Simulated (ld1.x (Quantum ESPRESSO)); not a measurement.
LDA (PZ) TM dataset for tantalum, scalar-relativistic all-electron reference.

Input for ld1.x (Quantum ESPRESSO) 7.5:

```
&input
   title='Ta', zed=73., rel=1, dft='PZ', iswitch=3,
   config='[Xe] 4f14 5d3 6s2 6p0',
   nld=3, rlderiv=1.95, eminld=-7.0, emaxld=5.0, deld=0.02
 /
 &inputp
   pseudotype=2, tm=.true., lloc=-1, rcloc=1.10,
   nlcc=.false.,
   file_pseudopw='Ta.UPF', file_wfcaegen='ae.wfc', file_wfcncgen='nc.wfc', file_beta='beta', file_chi='chi'
 /
3
5S  1  0   2.00   0.00  1.80  1.80  0.0
5P  2  1   6.00   0.00  1.45  1.45  0.0
5D  3  2   3.00   0.00  1.70  1.70  0.0
 &test
   configts(1)='5s2 5p6 5d3 6s2 6p0'
 /
```

Command:

```bash
ld1.x < Ta.in > Ta.out
```

The program printed (shortened: banner, matrices, multipoles, cross overlaps and the repeated all-electron block are left out):

```
[... start of the log left out ...]
     s(6S/6S) =  1.000000  <r> =   3.2782  <r2> =   12.2671  r(max) =   2.7443
     s(6P/6P) =  1.000000  <r> =   4.8420  <r2> =   27.3461  r(max) =   3.8944

     ------------------------ End of All-electron run ------------------------

     --------------------- Generating NC pseudopotential ---------------------

      Generating local potential from pseudized AE potential:
      Matching radius rcloc =   1.1000

      Local pseudo, rcloc= 1.088 Estimated cut-off energy=    21.01 Ry

      Wfc   5S  rcut= 1.794  Using Troullier-Martins method

      Wfc   5P  rcut= 1.433  Using Troullier-Martins method

      Wfc   5D  rcut= 1.707  Using Troullier-Martins method

       Warning: n=2, l=0 expected 1 nodes, found 2
       Setting wfc to zero for this iteration
       (This warning will only be printed once per wavefunction)

     ------------------- End of pseudopotential generation -------------------

     Computing logarithmic derivative in   1.94607

       Warning: n=1, l=0 expected 0 nodes, found 1
       Setting wfc to zero for this iteration
       (This warning will only be printed once per wavefunction)

 %%%%%%%%%%%%%%%%%%%%%%%%%%%%%%%%%%%%%%%%%%%%%%%%%%%%%%%%%%%%%%%%%%%%%%%%%%%%%%
     Error in routine run_pseudo (1):
     Errors in PS-KS equation
 %%%%%%%%%%%%%%%%%%%%%%%%%%%%%%%%%%%%%%%%%%%%%%%%%%%%%%%%%%%%%%%%%%%%%%%%%%%%%%

     stopping ...
```

The run stopped because the pseudo-atom solver did not find the valence states with the expected number of nodes, which is the usual sign of a ghost state.

The run took about 0.63 s on one core of a shared server CPU.
